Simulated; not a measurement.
**Two structures, one formula**

Two relaxed structures of CHBFSi, doublet (PBE0-D4/def2-TZVP; forces vanish, vibrations not checked).

A:

B1  (-0.609, 1.059, 0.101)
Si2  (0.389, -1.668, -1.222)
C3  (-0.100, -0.223, -0.476)
F4  (-0.095, 1.604, 1.201)
H5  (-1.519, 1.626, -0.444)
(Å)

B:

B1  (-0.427, 0.596, -0.253)
Si2  (-0.182, -1.046, -1.309)
C3  (0.400, -0.551, 0.245)
F4  (1.065, -0.681, 1.375)
H5  (-0.857, 1.682, -0.058)
(Å)

Program: an electronic-structure code. Basis: def2-TZVPP. Cores are frozen in the correlated methods; orbitals are unrestricted. B3LYP uses VWN-RPA correlation.

**Question.** Which structure is lower at CCSD(T), and by how much? (An estimate is asked for; the value comes from the calculation.)

**Answer.** By the calculation: A, by 1.490 eV (electronic energy, against the other). By their contacts, A is CHBFSi ([F][BH][C][Si]) and B is CHBFSi ([F][C]1[BH][Si]1).

All methods give the same order:

```csv
method,E(B) − E(A) (eV)
PBE-D4,1.081
r2SCAN-D4,1.244
PBE0-D4,1.207
B3LYP-D4,1.528
wB97M-V,1.492
HF,2.102
MP2,1.446
CCSD,1.619
CCSD(T),1.490
```

The T1 diagnostic stays at or below 0.029. ⟨S²⟩ of the unrestricted Hartree–Fock references: 0.79 to 0.81 (a pure state has 0.75). The unrestricted reference is spin-contaminated, which hurts MP2 most.

Labels in which every atom is bracketed show which atoms are joined, not bond orders.

For scale, one of the runs: CCSD(T)/def2-TZVPP, 149 basis functions, launched by `dft run in.yaml --threads 2 --pin off --events-out ev --progress --plain --max-ram 4352MiB`. The run took 44 s on 2 CPU threads of an Intel Xeon (shared host), with 2.2 GiB of host memory at its peak.
